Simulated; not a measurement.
Consider the redistribution: `C[B](F)[GeH2][Cl]` + `BBr` → `[Cl][GeH2][Br]` + `BB(C)F`.

Calculated with an electronic-structure code (gas phase, PBE0-D4/def2-TZVP geometries, no zero-point term in ΔE). CCSD(T)/CBS is the MP2 limit (def2-TZVPP, def2-QZVPP) plus CCSD(T) − MP2 in def2-TZVPP, frozen cores. Functionals use def2-TZVPP. For Br, Ge outer-core shells are correlated without core-valence functions, which leaves a few kJ/mol of doubt a bond. Scalar relativity is left out up to krypton. One conformer a species, not always the lowest.

```
            species  r2SCAN energy (Eh)
`C[B](F)[GeH2][Cl]`         -2703.07098
              `BBr`         -2600.18710
   `[Cl][GeH2][Br]`         -5112.60344
           `BB(C)F`          -190.64496
```

Work out ΔE.

ΔE = (-5112.60344) + (-190.64496) − (-2703.07098) − (-2600.18710) = 0.00968 Eh = +25.4 kJ/mol. CCSD(T)/CBS gives +30.3 kJ/mol.

Largest T1 diagnostic among the species: 0.012.

In def2-TZVPP, CCSD(T) changes the Hartree–Fock value by +25.2 kJ/mol (the triples alone add +3.7 kJ/mol) and MP2 changes it by +26.1 kJ/mol. From BLYP to BHLYP (50 % exact exchange), in def2-TZVPP and without D4, ΔE moves by −7.9 kJ/mol.

Wall times of runs on species here (4 to 10 atoms): PBE0-D4/def2-TZVPP single point (4 runs), 1.4 to 3.3 s each; PBE0-D4/def2-TZVP vibrational analysis (4 runs), 18 s to 2.3 min each. They ran on 2 to 4 threads of AMD EPYC 7B13 or Arm Neoverse V2 (where recorded). Some hosts were shared with other jobs. The program was a development build.
